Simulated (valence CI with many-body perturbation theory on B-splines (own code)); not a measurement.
# E1 transitions of Fr4+

Computed by relativistic CI+MBPT: five valence electrons over a frozen Dirac-Fock core [Xe] 4f14 5d10, radial functions for each j: 11 s, 11 p, 10 d, 8 f, 5 g, 2 h, with the one-electron correlation potential Σ1, the two-electron term Σ2, the three-electron term Σ3, Breit, model QED; selected CI, second order for the rest, scaled by the run's own slope (own B-spline code, finite nucleus).

No measured levels were compared; by estimate levels hold to about 250 cm⁻¹ or 0.2 % of their energy and the worst to 1 %, as in measured heavy ions of charge 2 to 7; those with d or f electrons hold less well. Among the levels kept, up to 2000 cm⁻¹ of a level comes from second order outside the variational space, and about a tenth of that is noise between levels of different J, which matters for small intervals. The list stops below the first excitations out of the core.

Lines 201 to 250 of 598 in falling wavelength, among levels below 38.654 eV, chosen from the strongest by gf and those to the six lowest levels. Wavelengths and rates use the calculated energies, so an error of 300 cm⁻¹ moves a line at 1868 Å by 0.56 % and its rate by three times that or more. Electric multipoles are in the length gauge, E1 and E2 with the static RPA response of the core. Weak lines are less certain than strong ones. Lines between different terms over intervals too small for the method are left out, as are lines whose strength nearly cancels. Where a level lies close to another of its J and parity, the split of strength between their lines is uncertain. The highest levels of a list are the least certain.

Levels are named by their leading jj configuration (3d3/2^4 stands for four electrons in 3d with j = 3/2), which in mixed levels can hold well under half, so a name can repeat and another be missing. Letters in brackets count levels of one name in rising energy.

```tsv
λ vac (Å)	Upper	Lower	A (s⁻¹)	S (a.u.) with core polarisation	S without
1868	(6s^2 6p1/2 6p3/2 7p3/2) J=7/2	(6s^2 6p1/2 6p3/2 6d5/2) J=7/2 [b]	2.58e+07	6.64e-01	6.53e-01
1864	(6s^2 6p1/2 6p3/2 7d5/2) J=3/2	(6s^2 6p1/2 6p3/2 7p3/2) J=3/2 [a]	1.24e+08	1.59e+00	1.64e+00
1856	(6s^2 6p1/2 6p3/2 7d5/2) J=7/2	(6s^2 6p1/2 6p3/2 7p3/2) J=5/2 [a]	1.33e+09	3.36e+01	3.43e+01
1852	(6s^2 6p1/2^2 7d5/2) J=5/2	(6s^2 6p1/2^2 7p3/2) J=3/2	1.16e+09	2.19e+01	2.24e+01
1850	(5f7/2 6s^2 6p3/2^2) J=5/2	(6s^2 6p1/2 6p3/2 6d5/2) J=7/2 [b]	8.71e+07	1.63e+00	1.65e+00
1847	(6s^2 6p1/2 6p3/2 7p3/2) J=5/2 [b]	(6s^2 6p1/2 6p3/2 7s) J=3/2 [b]	7.95e+07	1.48e+00	1.55e+00
1844	(6s^2 6p1/2 6p3/2 7d5/2) J=5/2	(6s^2 6p1/2 6p3/2 7p3/2) J=5/2 [a]	2.57e+08	4.78e+00	4.88e+00
1843	(6s^2 6p1/2 6p3/2 7p3/2) J=1/2 [a]	(6s^2 6p1/2 6p3/2 6d5/2) J=3/2 [b]	2.24e+08	1.39e+00	1.37e+00
1841	(5f5/2 6s 6p1/2^2 6p3/2) J=7/2	(6s^2 6p1/2 6p3/2 7p1/2) J=5/2	2.07e+07	5.11e-01	5.25e-01
1837	(6s^2 6p1/2 6p3/2 7p3/2) J=5/2 [b]	(6s^2 6p1/2 6p3/2 7s) J=5/2	2.14e+08	3.92e+00	4.11e+00
1825	(5f7/2 6s^2 6p3/2^2) J=7/2 [a]	(6s^2 6p1/2 6p3/2 7s) J=5/2	1.86e+08	4.46e+00	4.69e+00
1823	(6s^2 6p1/2 6p3/2 7d5/2) J=3/2	(6s^2 6p1/2 6p3/2 7p3/2) J=1/2 [a]	7.02e+08	8.40e+00	8.56e+00
1822	(6s^2 6p1/2 6p3/2 7p3/2) J=3/2 [c]	(6s^2 6p1/2 6p3/2 6d5/2) J=5/2 [b]	5.06e+07	6.04e-01	5.89e-01
1820	(5f5/2 6s^2 6p3/2^2) J=1/2	(6s^2 6p1/2 6p3/2 6d3/2) J=3/2 [b]	8.16e+07	4.85e-01	5.19e-01
1817	(5f7/2 6s 6p1/2^2 6p3/2) J=5/2	(6s^2 6p1/2 6p3/2 7p3/2) J=3/2 [a]	1.71e+08	3.03e+00	3.10e+00
1816	(5f5/2 6s 6p1/2^2 6p3/2) J=5/2	(6s^2 6p1/2 6p3/2 7p1/2) J=5/2	2.47e+07	4.38e-01	4.48e-01
1804	(6s^2 6p1/2 6p3/2 7p3/2) J=3/2 [c]	(6s^2 6p1/2 6p3/2 6d3/2) J=1/2 [b]	3.52e+07	4.08e-01	4.00e-01
1803	(6s^2 6p1/2 6p3/2 7p3/2) J=3/2 [a]	(6s^2 6p1/2 6p3/2 6d5/2) J=3/2 [b]	7.97e+07	9.22e-01	9.16e-01
1799	(6s^2 6p1/2 6p3/2 7p3/2) J=3/2 [b]	(6s^2 6p1/2 6p3/2 7s) J=3/2 [a]	7.13e+07	8.21e-01	8.44e-01
1796	(6s^2 6p1/2 6p3/2 7d3/2) J=3/2	(6s^2 6p1/2 6p3/2 7p1/2) J=3/2 [b]	7.08e+07	8.10e-01	8.24e-01
1795	(6s^2 6p1/2^2 7p3/2) J=3/2	(6s^2 6p1/2^2 6d5/2) J=5/2	3.75e+08	4.28e+00	4.29e+00
1791	(6s^2 6p1/2 6p3/2 7d5/2) J=3/2	(6s^2 6p1/2 6p3/2 7p3/2) J=5/2 [a]	1.23e+08	1.39e+00	1.41e+00
1786	(6s^2 6p1/2^2 7d5/2) J=5/2	(5f5/2 6s^2 6p1/2 6p3/2) J=3/2 [b]	2.46e+07	4.15e-01	4.30e-01
1785	(6s^2 6p1/2 6p3/2 7p3/2) J=1/2 [b]	(6s^2 6p1/2 6p3/2 7s) J=1/2	3.50e+08	1.97e+00	2.03e+00
1785	(5f5/2 6s^2 6p1/2 6p3/2) J=5/2 [a]	(6s^2 6p1/2^2 6d3/2) J=3/2	1.65e+06	2.79e-02	3.43e-02
1785	(5f7/2 6s 6p1/2^2 6p3/2) J=7/2	(6s^2 6p1/2 6p3/2 7p3/2) J=5/2 [a]	5.84e+07	1.31e+00	1.33e+00
1774	(6s^2 6p1/2 6p3/2 7d3/2) J=5/2 [b]	(6s^2 6p1/2 6p3/2 7p3/2) J=3/2 [a]	4.98e+07	8.23e-01	8.45e-01
1769	(6s^2 6p1/2 6p3/2 7p3/2) J=1/2 [a]	(6s^2 6p1/2 6p3/2 6d5/2) J=1/2	2.86e+08	1.57e+00	1.63e+00
1766	(5f7/2 6s^2 6p3/2^2) J=5/2	(6s^2 6p1/2 6p3/2 6d3/2) J=3/2 [b]	3.35e+07	5.46e-01	5.52e-01
1764	(5f7/2 6s^2 6p1/2 6p3/2) J=3/2	(6s^2 6p1/2^2 7s) J=1/2	2.44e+08	2.64e+00	2.80e+00
1764	(6s^2 6p1/2 6p3/2 7p3/2) J=5/2 [a]	(6s^2 6p1/2 6p3/2 6d3/2) J=5/2 [b]	9.06e+07	1.47e+00	1.45e+00
1755	(5f5/2 6s^2 6p3/2^2) J=1/2	(6s^2 6p1/2 6p3/2 6d5/2) J=3/2 [b]	1.40e+08	7.50e-01	7.61e-01
1751	(6s^2 6p1/2 6p3/2 7p1/2) J=1/2	(6s^2 6p1/2 6p3/2 6d3/2) J=1/2 [a]	3.69e+08	1.96e+00	1.97e+00
1750	(6s^2 6p1/2 6p3/2 8s) J=3/2	(6s^2 6p1/2 6p3/2 7p1/2) J=3/2 [b]	1.50e+08	1.59e+00	1.57e+00
1739	(6s^2 6p1/2 6p3/2 7p1/2) J=1/2	(6s^2 6p1/2 6p3/2 6d3/2) J=3/2 [a]	3.98e+08	2.07e+00	2.07e+00
1733	(6s^2 6p1/2 6p3/2 7p3/2) J=3/2 [a]	(6s^2 6p1/2 6p3/2 6d5/2) J=1/2	1.18e+08	1.21e+00	1.29e+00
1731	(6s^2 6p1/2^2 7p1/2) J=1/2	(6s^2 6p1/2^2 6d3/2) J=3/2	9.29e+08	4.75e+00	4.77e+00
1727	(6s^2 6p1/2 6p3/2 7d5/2) J=5/2	(5f5/2 6s^2 6p3/2^2) J=3/2	4.34e+07	6.61e-01	6.78e-01
1722	(6s^2 6p1/2 6p3/2 7d5/2) J=5/2	(6s^2 6p1/2 6p3/2 7p1/2) J=3/2 [b]	3.23e+08	4.89e+00	4.99e+00
1718	(6s^2 6p1/2 6p3/2 7p3/2) J=5/2 [b]	(6s^2 6p1/2 6p3/2 6d5/2) J=7/2 [b]	4.35e+08	6.52e+00	6.37e+00
1715	(6s^2 6p1/2 6p3/2 7p1/2) J=5/2	(6s^2 6p1/2 6p3/2 6d3/2) J=7/2	3.39e+08	5.06e+00	5.06e+00
1689	(5f5/2 6s^2 6p3/2^2) J=1/2	(6s^2 6p1/2 6p3/2 6d5/2) J=1/2	1.45e+08	6.90e-01	6.92e-01
1684	(6s^2 6p1/2 6p3/2 6f7/2) J=7/2	(6s^2 6p3/2^2 6d5/2) J=5/2 [a]	4.26e+07	8.04e-01	8.41e-01
1682	(5f5/2 6s 6p1/2^2 6p3/2) J=5/2	(6s^2 6p1/2 6p3/2 7p1/2) J=3/2 [a]	1.35e+08	1.90e+00	1.94e+00
1681	(6s^2 6p1/2 6p3/2 7p1/2) J=3/2 [a]	(6s^2 6p1/2 6p3/2 6d3/2) J=3/2 [a]	2.06e+08	1.93e+00	1.93e+00
1669	(6s^2 6p1/2 6p3/2 7p3/2) J=5/2 [b]	(6s^2 6p1/2 6p3/2 7s) J=3/2 [a]	4.19e+07	5.77e-01	6.01e-01
1665	(6s^2 6p1/2 6p3/2 7p1/2) J=3/2 [a]	(6s^2 6p1/2 6p3/2 6d3/2) J=5/2 [a]	5.55e+08	5.06e+00	5.05e+00
1662	(6s^2 6p1/2 6p3/2 7d3/2) J=5/2 [a]	(6s^2 6p1/2 6p3/2 7p1/2) J=5/2	9.34e+07	1.27e+00	1.29e+00
1660	(6s^2 6p1/2 6p3/2 7p1/2) J=5/2	(6s^2 6p1/2 6p3/2 6d5/2) J=7/2 [a]	2.43e+08	3.29e+00	3.28e+00
1654	(5f5/2 6s 6p1/2^2 6p3/2) J=3/2	(6s^2 6p1/2 6p3/2 7p1/2) J=3/2 [a]	1.51e+08	1.35e+00	1.38e+00
```

Cost: the calculation behind this took 12 min on one thread of Intel Xeon at 2.3 GHz. The host was shared, so the time is rough.
